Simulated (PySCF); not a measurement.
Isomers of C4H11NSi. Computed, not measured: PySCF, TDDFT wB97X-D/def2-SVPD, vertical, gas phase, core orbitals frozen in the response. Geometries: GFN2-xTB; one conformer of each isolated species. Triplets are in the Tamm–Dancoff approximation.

A. `C=CCN(C)[SiH3]`
B. `C/C=C/[SiH2]NC`
C. `N[SiH2]C1CCC1`
D. `C[Si@H]1CCCN1`

Lowest singlet levels (six at most, fewer where fewer were computed) with oscillator strengths:

1. 6.25 eV (f 0.004); 6.90 eV (f 0.024); 7.29 eV (f 0.080); 7.63 eV (f 0.020); 7.70 eV (f 0.023); 8.03 eV (f 0.024); T1 6.08 eV
2. 5.98 eV (f 0.006); 6.37 eV (f 0.005); 6.93 eV (f 0.297); 6.96 eV (f 0.096); 7.02 eV (f 0.010); 7.43 eV (f 0.066); T1 4.39 eV
3. 6.57 eV (f 0.020); 7.52 eV (f 0.015); 7.67 eV (f 0.012); 7.89 eV (f 0.002); 8.10 eV (f 0.036); 8.27 eV (f 0.014); T1 6.31 eV
4. 5.72 eV (f 0.017); 6.29 eV (f 0.010); 6.84 eV (f 0.001); 6.93 eV (f 0.034); 7.23 eV (f 0.036); 7.49 eV (f 0.114); T1 4.64 eV

Problem. Match each spectrum to its molecule.

Solution. 1 = D, 2 = B, 3 = C, 4 = A.
- A: S1 at 5.72 eV, HOMO→LUMO (92%); Löwdin shares by element: HOMO nitrogen 54%, carbon 16% or more, silicon 8% (atoms not listed hold the other 22%); LUMO carbon 51% or more, silicon 14% (atoms not listed hold the other 36%); HOMO -8.26 and LUMO 1.85 eV.
- B: S1 at 5.98 eV, HOMO→LUMO (77%), HOMO→LUMO+1 (16%); Löwdin shares by element: HOMO nitrogen 57%, carbon 11% or more, silicon 10%, hydrogen 6% or more (atoms not listed hold the other 16%); LUMO carbon 61% or more, silicon 16% (atoms not listed hold the other 23%); HOMO -8.52 and LUMO 1.66 eV.
- C: S1 at 6.57 eV, HOMO→LUMO (90%); Löwdin shares by element: HOMO nitrogen 53%, hydrogen 16% or more, silicon 15% (atoms not listed hold the other 16%); LUMO silicon 33%, hydrogen 24% or more, nitrogen 12% (atoms not listed hold the other 30%); HOMO -9.20 and LUMO 2.08 eV.
- D: S1 at 6.25 eV, HOMO→LUMO (70%), HOMO→LUMO+1 (12%), HOMO→LUMO+2 (12%); Löwdin shares by element: HOMO nitrogen 55%, carbon 12% or more, silicon 9%, hydrogen 6% or more (atoms not listed hold the other 19%); LUMO silicon 26%, carbon 17% or more, hydrogen 9% or more (atoms not listed hold the other 47%); HOMO -8.37 and LUMO 2.31 eV.

Time and hardware: 4 timed runs behind this (TDDFT wB97X-D/def2-SVPD; inputs of 17 atoms) took 28 to 40 s of wall time each, on one thread of Arm Neoverse V2 (where recorded). Some hosts were shared with other jobs.
